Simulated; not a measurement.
Reaction (ligand exchange at the Si–C bond): `FC1([SiH3])O[SiH2]1` + `BNCC=C` → `BN([SiH3])CC=C` + `FC1O[SiH2]1`

Computed with an electronic-structure code on PBE0-D4/def2-TZVP structures; ΔE is electronic, products minus reactants. CCSD(T)/CBS adds triple-zeta CCSD(T) − MP2 to the extrapolated MP2 energy (def2 sets, frozen cores). One conformer a species, not always the lowest.

| level | ΔE (kcal/mol) |
| --- | --- |
| SCS-MP2/def2-TZVPP | -12.6 |
| CCSD/CBS(def2) | -11.3 |

Q: What does CCSD(T)/CBS give? (Estimate.)

A: Computed: -11.1 kcal/mol. The listed levels differ from it by -1.5, -0.2 kcal/mol.

Largest T1 diagnostic among the species: 0.015.

From PBE to PBE0 (25 % exact exchange), in def2-TZVPP and without D4, ΔE moves by −1.7 kcal/mol. The D4 term adds −1.5 kcal/mol with B3LYP and −0.9 kcal/mol with PBE0; it sums over pairs of atoms, weighted by their polarisabilities, and B3LYP, whose exchange is more repulsive, gets the larger term.

B3LYP here is the variant with VWN-RPA as its local correlation; programs differ in this.

CCSD(T)/CBS has its own doubt, a few kJ/mol and more with outer-core shells, so smaller differences from it don't rank the levels.

Wall times of runs on species here (7 to 16 atoms): PBE0-D4/def2-TZVPP single point (4 runs), 2 to 4 s each; CCSD(T)/def2-TZVPP single point (4 runs), 45 s to 6.2 min each. They ran on 2 to 4 threads of AMD EPYC 9R45 or Arm Neoverse V1. The hosts were shared, and the program was a development build.
